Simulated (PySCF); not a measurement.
Input for PySCF:
```python
from pyscf import gto, scf, dft
from pyscf.prop import polarizability

mol = gto.Mole()
mol.atom = '''
    Si   -2.135263   -0.990852   -0.768845
    C    -3.310658    0.422745   -0.294521
    C    -0.438053   -0.565593   -0.166842
    C     0.666440   -0.268495    0.230160
    Si    2.360696    0.159977    0.841141
    N     2.705409    1.699445    0.144282
    H    -2.091610   -1.146524   -2.230462
    H    -2.560838   -2.245493   -0.132171
    H    -3.336472    0.568175    0.781947
    H    -4.325562    0.218216   -0.624840
    H    -2.999695    1.361744   -0.744249
    H     2.382387    0.365484    2.290923
    H     3.262780   -0.940289    0.452000
    H     2.516257    1.846491   -0.833923
    H     3.552456    2.176397    0.405870
'''
mol.basis = '6-31g'
mol.charge = 0
mol.spin = 0
mol.verbose = 4
mol.build()

mf = dft.RKS(mol)
mf.xc = 'pbe0'
mf.kernel()
alpha = mf.Polarizability().polarizability()[2, 2]
print('alpha_zz =', alpha)
```

Problem. What does this run give for the number of basis functions, total energy, dipole moment, Mulliken (on the basis functions themselves) charges in atom order, HOMO energy, nuclear repulsion energy?

Solution. 
The number of basis functions is 80, the total energy is -752.8343 Eh and the dipole moment is 1.04 D. The Mulliken (on the basis functions themselves) charges in atom order is Si1 0.73, C2 -0.81, C3 -0.32, C4 -0.31, Si5 0.87, N6 -0.99, H7 -0.10, H8 -0.10, H9 0.21, H10 0.19, H11 0.21, H12 -0.11, H13 -0.13, H14 0.34, H15 0.33 and the HOMO energy comes out as -6.95 eV. The nuclear repulsion energy is 306.4698 Eh.
